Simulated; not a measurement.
Reactions of `C[C](=N)[InH][Cl]`.

Calculated with an electronic-structure code (gas phase, PBE0-D4/def2-TZVP geometries, no zero-point term in ΔE). CCSD(T)/CBS is the MP2 limit (def2-TZVPP, def2-QZVPP) plus CCSD(T) − MP2 in def2-TZVPP, frozen cores. This one scheme is used for every species. DFT in def2-TZVPP. B3LYP here is the variant with VWN-RPA as its local correlation; programs differ in this. def2 core potentials past Kr. For I, In, Se outer-core shells are correlated without core-valence functions, which leaves a few kJ/mol of doubt a bond. Scalar relativity is left out up to krypton. Each species was taken in one conformer, which may not be the lowest.

```
                                                      reaction  PBE0-D4 (eV)  CCSD/CBS(def2) (eV)  PBE-D4 (eV)  B3LYP-D4 (eV)
           `C[C](=N)[InH][Cl]` + H–F → `[F][InH][Cl]` + `CC=N`         -0.72                -0.79        -0.69          -0.78
            `C[C](=N)[InH][Cl]` + HI → `[Cl][InH][I]` + `CC=N`         -1.66                -1.74        -1.51          -1.60
`C[C](=N)[InH][Cl]` + `CC(C)N` → `CC(C)[NH][InH][Cl]` + `CC=N`         -0.28                -0.40        -0.22          -0.29
`C[C](=N)[InH][Cl]` + `C[SeH]` → `CC(=N)C[SeH]` + `[Cl][InH2]`          0.01                 0.02         0.10           0.06
```

Question: Give the CCSD(T)/CBS values in the same order. (An estimate is asked.)

Answer: The calculation gave: -0.73, -1.68, -0.39, 0.06 eV.

Largest T1 diagnostic: 0.015, for `[F][InH][Cl]`.

Wall-clock times of runs on species here (2 to 15 atoms): PBE-D4/def2-TZVPP single point (11 runs), 0.2 to 7 s each on 2 to 4 threads, plus one NVIDIA H100 GPU for one of the runs; PBE0-D4/def2-TZVP vibrational analysis (10 runs), 1.2 s to 2.9 min each on 2 to 4 threads. They ran on various AMD EPYC, Arm Neoverse and Intel Xeon processors (where recorded). Some hosts and some GPUs were shared, so the times are rough. The program was a development build.
